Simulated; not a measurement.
Isoelectronic series with 83 electrons, all held in the configuration [Hg] 6p3, which need not be the ground one along the series. Method: scalar-relativistic Kohn-Sham, PBE, spin-polarised, spherical densities, point nucleus; open shells are filled with parallel spins first (spin-orbit coupling, left out, can overturn this in heavy ions); computed with a radial shooting solver on a logarithmic mesh with Libxc functionals. Total energies (hartree) and orbital eigenvalues (eV) (* marks an orbital that is empty in some or all of the ions):

ion    E (hartree)   6p down*      6p up    6s down
Bi     -21530.8208    -3.3587    -5.1789   -13.4150
Pa8+   -27192.0029  -107.5674  -110.9913  -136.2434
Es16+  -33753.4441  -278.7695  -283.2687  -332.7237
Bh24+  -41348.6544  -509.0146  -514.4749  -599.9165
Mc32+  -50202.1358  -797.1608  -803.5352  -944.5505

Timing: 5 timed runs behind this took 0.35 to 4.2 s of wall time each (median 0.39 s), on one thread of Intel Xeon Platinum 8488C. The hosts were shared, so the times are rough.
